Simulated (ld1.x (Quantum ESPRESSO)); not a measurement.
# hafnium (Hf): RRKJ pseudisation with BLYP, scalar-relativistic reference atom.

```
Element                 : Hf (Z = 72)
Generator               : ld1.x (Quantum ESPRESSO) 7.5
Type                    : norm-conserving RRKJ (Kleinman–Bylander form)
Functional              : BLYP
Relativity              : scalar-relativistic
Frozen core             : [Kr] 4d10 4f14
Valence charge          : 12
Reference configuration : 5s2 5p6 5d2.5 6s1.5 6p0
Partial waves           : 5p (bound): rc 1.40 bohr; 5d (bound): rc 2.70 bohr; 5s (bound): rc 1.70 bohr
Local potential         : the s channel
Core correction         : Bessel-smoothed model core inside 1.30 bohr
```

Occupied shells without a wave of their own: 6s. They enter only through the test configuration that unscreens the potential, and ld1.x also counts them in the model core charge.

**Question.** Is a potential produced?

**Answer.** No. ld1.x (Quantum ESPRESSO) 7.5 stopped with "compute_phi: phi has nodes before r_c": the RRKJ expansion in Bessel functions gave a pseudo-wave with a node inside its radius. Before that it printed "This function has    1 nodes for 0 < r <    1.417".

The calculation behind this lasted 0.13 s of wall time on one thread (processor not recorded).
